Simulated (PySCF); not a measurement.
Open-shell species derived from `FC1(C#C[SiH3])C[SiH2][SiH2]1`. All by UKS B3LYP (pcH-1 on C F H Si) in PySCF, non-relativistic with spin–orbit coupling as a perturbation, on GFN2-xTB geometries; isolated species, one conformer each; SCF stability not tested. Couplings are magnitudes for isotopes of over 50 % abundance, averaged over nuclei equivalent by connectivity (but not across a short bond from an atom whose three angles sum to over 350°); populations are Mulliken's. The geometries weren't refined by DFT: couplings that depend on bond lengths, twists or pyramidal angles can differ widely from those at the functional's own minimum, by a factor of two or more for some ions and for spin on atoms past the first row.

| species | change | ⟨S²⟩ | g1 | g2 | g3 | largest spin population on | largest couplings |
| --- | --- | --- | --- | --- | --- | --- | --- |
| F[C@]1(C#C[SiH3])[CH][SiH2][SiH2]1 | H removed from sp3 C | 0.756 | 2.0012 | 2.0021 | 2.0027 | carbon bonded to C, Si and H (0.89) | 1 × 19F 261 MHz, 1 × 1H 68 MHz, 1 × 1H 59 MHz, 1 × 1H 49 MHz, and 2 smaller |
| F[C@]1(C#C[SiH3])C[SiH2][SiH]1 | H removed from Si | 0.753 | 2.0021 | 2.0032 | 2.0056 | silicon bonded to C, Si and H (0.87) | 1 × 1H 37 MHz, 1 × 1H 34 MHz, 1 × 1H 16 MHz, 1 × 19F 8 MHz, and 2 smaller |

Question: Predict the same entries for `C1[C@]([SiH2][SiH]1)(F)C#C[SiH3]` [radical] (H removed from Si).

Answer: ⟨S²⟩: 0.752; g1: 2.0029; g2: 2.0040; g3: 2.0053; largest spin population on: silicon bonded to C, Si and H (0.90); largest couplings: 1 × 1H 33 MHz, 1 × 1H 30 MHz, 1 × 1H 28 MHz, 1 × 1H 19 MHz, and 2 smaller. The largest Mulliken spin population is on Si7 (+0.90). The angles at Si7 add up to 318.9°, so it is pyramidal. (Numbering: [F:1][C@:2]1([C:3]#[C:4][SiH3:5])[CH2:6][SiH:7][SiH2:8]1 (hydrogens: H9, H10, H11 on Si5; H12, H13 on C6; H14 on Si7; H15, H16 on Si8).)

Question: Which has the highest and which the lowest g_iso, and which the widest g anisotropy?

Answer: Highest: F[C@]1(C#C[SiH3])C[SiH][SiH2]1 (2.0041, largest spin population on silicon bonded to C, Si and H). Lowest: F[C@]1(C#C[SiH3])[CH][SiH2][SiH2]1 (2.0020, largest spin population on carbon bonded to C, Si and H). Widest: F[C@]1(C#C[SiH3])C[SiH2][SiH]1, g3 − g1 = 0.0036, which alone would spread the powder pattern at 94 GHz over 5.9 mT.

Question: How many first-order lines does each doublet give under fast tumbling, over what width, and where is its centre at 9.5 GHz?

Answer: 
| species | lines | width (mT) | centre (mT) |
| --- | --- | --- | --- |
| F[C@]1(C#C[SiH3])C[SiH][SiH2]1 | 64 | 4.2 | 338.68 |
| F[C@]1(C#C[SiH3])[CH][SiH2][SiH2]1 | 64 | 17.0 | 339.04 |
| F[C@]1(C#C[SiH3])C[SiH2][SiH]1 | 128 | 3.9 | 338.76 |

Splittings under 0.05 mT aren't counted.

Cost: 3 timed runs behind this (inputs of 16 atoms) needed 2.1 to 3.5 min of wall time each, on one thread of various Arm Neoverse processors. The hosts were shared with other jobs, which can slow a run.
